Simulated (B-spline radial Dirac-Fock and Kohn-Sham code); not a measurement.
Radiative decay of the 3p3/2 hole in Cf³⁺

System: the Cf³⁺ ion, 1s2 2s2 2p6 3s2 3p6 3d10 4s2 4p6 4d10 4f14 5s2 5p6 5d10 5f9 6s2 6p6.

Input file task.json (cfg lists n, l and occupation; rrms is the nuclear radius in fm):

```json
{"items": [{
  "Z": 98,
  "q": 3,
  "cfg": [[1, 0, 2], [2, 0, 2], [2, 1, 6], [3, 0, 2], [3, 1, 6], [3, 2, 10], [4, 0, 2], [4, 1, 6], [4, 2, 10], [4, 3, 14], [5, 0, 2], [5, 1, 6], [5, 2, 10], [5, 3, 9], [6, 0, 2], [6, 1, 6]],
  "A": 251,
  "rrms": 5.8435,
  "do": ["binding", "quiet", "decay"],
  "holes": ["K", "L1", "L2", "L3", "M1", "M2", "M3", "M4", "M5", "N1", "N2", "N3", "N4", "N5", "N6", "N7"]
}]}
```

Launch: `python xray_run.py task.json out`

Method: one-electron (LDA, Dirac) transition rates at Dirac-Fock energies. Computed with an atomic code on a B-spline grid.

| line | multipole | energy (eV) | rate (s⁻¹) | share (%) |
| --- | --- | --- | --- | --- |
| M3-M4 | E1 | 640.1 | 2.79e+11 | 0.0894 |
| M3-M5 | E1 | 876.9 | 6.95e+12 | 2.23 |
| M3-N1 | E1 | 3305.2 | 4.91e+13 | 15.8 |
| M3-N2 | E2 | 3496.2 | 1.81e+11 | 0.0579 |
| M3-N3 | E2 | 3829.3 | 1.54e+11 | 0.0494 |
| M3-N4 | E1 | 4130.2 | 2.27e+13 | 7.28 |
| Mγ (M3-N5) | E1 | 4190.0 | 1.67e+14 | 53.7 |
| M3-N6 | E2 | 4588.0 | 4.72e+11 | 0.151 |
| M3-N7 | E2 | 4603.9 | 2.81e+12 | 0.902 |
| M3-O1 | E1 | 4704.7 | 1.30e+13 | 4.18 |
| M3-O4 | E1 | 4985.9 | 5.33e+12 | 1.71 |
| M3-O5 | E1 | 4998.5 | 4.03e+13 | 12.9 |
| M3-P1 | E1 | 5069.2 | 2.71e+12 | 0.868 |
| M3-O7 | E2 | 5126.5 | 1.64e+11 | 0.0526 |

The listed lines hold 100.0 % of the radiative rate. The radiative width is 0.205 eV in the length form and 0.204 eV in the velocity form; the two differ because the transition energies are not eigenvalue differences of the potential that gave the orbitals.
